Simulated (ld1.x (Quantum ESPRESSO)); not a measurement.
# Pseudopotential generation for plutonium: RRKJ, PBE, scalar-relativistic.

```json
{
  "Element": "Pu",
  "Generator": "ld1.x (Quantum ESPRESSO) 7.5",
  "Type": "norm-conserving RRKJ (Kleinman–Bylander form)",
  "Functional": "PBE",
  "Relativity": "scalar-relativistic",
  "Frozen core": "[Xe] 4f14 5d10",
  "Valence charge": "16",
  "Reference configuration": "5f5 6s2 6p6 6d1 7s2 7p0",
  "Partial waves": "6s (bound): rc 1.35 bohr; 6p (bound): rc 1.75 bohr; 6d (bound): rc 3.00 bohr; 5f (bound): rc 1.50 bohr",
  "Local potential": "all-electron potential smoothed inside 2.50 bohr (lloc = -1)",
  "Core correction": "a·sin(br)/r model core inside 1.40 bohr",
  "rho0": "0.02"
}
```

Occupied shells without a wave of their own: 7s. They enter only through the test configuration that unscreens the potential, and ld1.x also counts them in the model core charge.

All-electron outer shells of the reference configuration (PBE, scalar-relativistic, ld1.x):

```tsv
shell	level (eV)	outermost node (bohr)	outermost maximum (bohr)
5p	-227.43	0.39	0.67
5d	-110.20	0.41	0.76
6s	-52.01	0.75	1.29
6p	-24.68	0.85	1.54
5f	-5.15	0.42	0.98
7s	-4.38	1.67	3.34
6d	-2.19	1.02	2.33
7p	-1.13	2.13	4.86
```

Task: Is a potential produced?

Result: No. ld1.x (Quantum ESPRESSO) 7.5 stopped with "compute_phi: phi has nodes before r_c": the RRKJ expansion in Bessel functions gave a pseudo-wave with a node inside its radius. Before that it printed "This function has    1 nodes for 0 < r <    1.745".

The run behind this lasted 0.21 s of wall time on one thread (processor not recorded).
